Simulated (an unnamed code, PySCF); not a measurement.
C₃H₁₁NOSn (SMILES C[O][Sn]([CH3])([CH3])[NH2]), singlet, geometry from GFN2-xTB (such geometries of metal compounds can be far from the true shape) (all electrons, no relativity), with bond 9-1 at 2.4 times its length. Base run: CASSCF(2,4)/STO-3G (PySCF).

The PySCF input:
```python
from pyscf import gto, scf, mcscf
import numpy

mol = gto.M(
    atom='''
C     2.64551812   -0.42774250   -0.72588208
O     1.30790355   -0.77795271   -0.88051862
Sn   -0.29270489    0.06380600    0.06950807
C    -0.04956952    2.24483228    0.18148561
C    -1.91056493   -0.83763574   -1.06883797
N    -0.36228894   -0.66283792    1.98873289
H     2.84119332    0.60888170   -1.01581412
H     3.00032965   -0.57277088    0.29981517
H     4.03034577   -1.99913158   -2.30237246
H    -0.88780348    2.66796661    0.72082235
H    -0.01551816    2.65612650   -0.82157852
H     0.87230027    2.48572937    0.70149556
H    -2.31111232   -0.12147508   -1.77695547
H    -2.69239837   -1.15060148   -0.38723234
H    -1.51776393   -1.69437958   -1.60370229
H     0.38968028   -0.32557562    2.57952664
H    -0.30569997   -1.67495046    2.01339759
''',
    basis='sto-3g',
    verbose=4,
)

mf = scf.RHF(mol)
mf.kernel()
mc = mcscf.CASSCF(mf, 4, 2)
mc.fix_spin_(ss=0.0)
mc.kernel()
occ = numpy.linalg.eigvalsh(mc.fcisolver.make_rdm1(mc.ci, mc.ncas, mc.nelecas))[::-1]
ss = mc.fcisolver.spin_square(mc.ci, mc.ncas, mc.nelecas)[0]
print('natural occupations', occ.round(4), ' <S^2>', round(ss, 4))
```

Programs used: unnamed code, PySCF; a row that names a program was run with it.

Variants of this job, named by their change:

```tsv
change	ΔE vs base (mEh)	natural occupations	<S^2> of the state
base	0.000	1.30 0.70 0.00 0.00	0.00
active space = 6 electrons, 7 orbitals	?	?	0.00
active space = 8 electrons, 6 orbitals	?	?	0.00
active space = 6 electrons, 5 orbitals	-17.438	2.00 1.97 1.31 0.69 0.03	0.00
conv_tol = 1e-5	0.000	1.30 0.70 0.00 0.00	0.00
fix_spin_ = off	0.000	1.30 0.70 0.00 0.00	0.00
orbitals = fixed (CASCI); correction = SC-NEVPT2	?	?	0.00
start = MP2 natural orbitals	-0.007	1.30 0.70 0.00 0.00	0.00
correction = SC-NEVPT2	-261.9	1.30 0.70 0.00 0.00	0.00
code = unnamed; correction = SC-NEVPT2, all electrons	-261.2	-	-
active space = 4 electrons, 5 orbitals	-16.508	1.97 1.30 0.69 0.03 0.00	0.00
```

**Question.** Fill in the missing entries.

**Answer.** 
- active space = 6 electrons, 7 orbitals, ΔE vs base (mEh): -35.579
- active space = 6 electrons, 7 orbitals, natural occupations: 1.98 1.97 1.30 0.70 0.02 0.02 0.00
- active space = 8 electrons, 6 orbitals, ΔE vs base (mEh): -14.216
- active space = 8 electrons, 6 orbitals, natural occupations: 2.00 2.00 1.97 1.31 0.69 0.03
- orbitals = fixed (CASCI); correction = SC-NEVPT2, ΔE vs base (mEh): -265.5
- orbitals = fixed (CASCI); correction = SC-NEVPT2, natural occupations: 1.34 0.66 0.00 0.00

Active orbitals are taken around the Fermi level unless the row says otherwise; CASSCF can end in different local minima, and two programs can end on different orbitals. State-averaged rows give the lowest state.

The unnamed code warned in this series: the state or the total is in doubt.
